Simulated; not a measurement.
Reactions of C$_{2}$H$_{3}$F$_{3}$OSi, SMILES `C=CO[Si](F)(F)F`.

Isolated molecules relaxed with PBE0-D4/def2-TZVP; ΔE leaves out vibrations. CCSD(T)/CBS is the MP2 limit (def2-TZVPP, def2-QZVPP) plus CCSD(T) − MP2 in def2-TZVPP, frozen cores. Elements past krypton have def2 core potentials. For Ge, Se, Sn outer-core shells are correlated without core-valence functions, which leaves a few kJ/mol of doubt a bond. Scalar relativity is left out up to krypton. Each species was taken in one conformer, which may not be the lowest.

```
                                                                            reaction  HF/CBS(def2) (kJ/mol)  CCSD(T)/CBS(def2) (kJ/mol)
                   `C=CO[Si](F)(F)F` + `N=C[SeH]` → `C=C/N=C\[SeH]` + `O[Si](F)(F)F`                    -24                         -46
       `C=CO[Si](F)(F)F` + `[SiH3][SiH2]BCl` → `F[Si](F)(F)BCl` + `C=CO[SiH2][SiH3]`                     44                          46
            `C=CO[Si](F)(F)F` + `C[CH](F)[AlH2]` → `F[Si](F)(F)[AlH2]` + `C=COC(C)F`                    119                         108
             `C=CO[Si](F)(F)F` + `C[SiH2]B(O)O` → `C[SiH2][Si](F)(F)F` + `C=COB(O)O`                    -44                         -38
   `C=CO[Si](F)(F)F` + `O[SiH](O)N[SiH2]F` → `O[SiH](O)N[Si](F)(F)F` + `C=CO[SiH2]F`                    -11                          -8
           `C=CO[Si](F)(F)F` + `C[SiH2][SnH3]` → `F[Si](F)(F)[SnH3]` + `C=CO[SiH2]C`                     33                          28
`C=CO[Si](F)(F)F` + `Cl[SiH2][NH][GeH3]` → `C=C[N]([GeH3])[SiH2]Cl` + `O[Si](F)(F)F`                     -8                         -33
```

Largest T1 diagnostic: 0.014, for `[SiH3][SiH2]BCl`.

Wall-clock times of runs on species here (6 to 14 atoms): PBE0-D4/def2-TZVPP single point (21 runs), 1.4 to 23 s each on 2 to 4 threads, plus one NVIDIA H100 GPU for 4 of the runs; PBE0-D4/def2-TZVP vibrational analysis (14 runs), 45 s to 4.8 min each on 2 to 4 threads, plus one NVIDIA H100 GPU for one of the runs. They ran on various AMD EPYC and Arm Neoverse processors (where recorded). Some hosts and some GPUs were shared, so the times are rough. The program was a development build.
